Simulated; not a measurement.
Reaction (formal exchange of groups at the Si–N bond): `N[Si@@H]1[SiH2][C@H]1F` + CH₄ → `C[Si@H]1[SiH2][C@H]1F` + NH₃

Isolated molecules relaxed with PBE0-D4/def2-TZVP; ΔE leaves out vibrations. CCSD(T)/CBS is the MP2 limit (def2-TZVPP, def2-QZVPP) plus CCSD(T) − MP2 in def2-TZVPP, frozen cores. This one scheme is used for every species. DFT in def2-TZVPP. Each species was taken in one conformer, which may not be the lowest. Close contacts that the SMILES don't draw, and that count in the energies: H···Si 1.63 Å in `N[Si@@H]1[SiH2][C@H]1F`; H···Si 1.62 Å in `C[Si@H]1[SiH2][C@H]1F`.

```
             level  ΔE (kJ/mol)
           ωB97X-V         41.5
SCS-MP2/def2-QZVPP         44.2
```

**Question.** What does CCSD(T)/CBS give? (Best estimate.)

**Answer.** Computed: +40.0 kJ/mol. The listed levels differ from it by 1.5, 4.2 kJ/mol.

Largest T1 diagnostic among the species: 0.015.

In def2-TZVPP, CCSD(T) changes the Hartree–Fock value by −13.3 kJ/mol (the triples alone add −1.8 kJ/mol) and MP2 changes it by −12.6 kJ/mol.

CCSD(T)/CBS has its own doubt, a few kJ/mol and more with outer-core shells, so smaller differences from it don't rank the levels.

Wall times of runs on species here (4 to 12 atoms): PBE0-D4/def2-TZVPP single point (4 runs), 0.25 to 3.5 s each; CCSD(T)/def2-TZVPP single point (4 runs), 0.55 s to 2.7 min each. They ran on 2 to 4 threads of various AMD EPYC and Arm Neoverse processors (where recorded). Some hosts were shared, so the times are rough. The program was a development build.
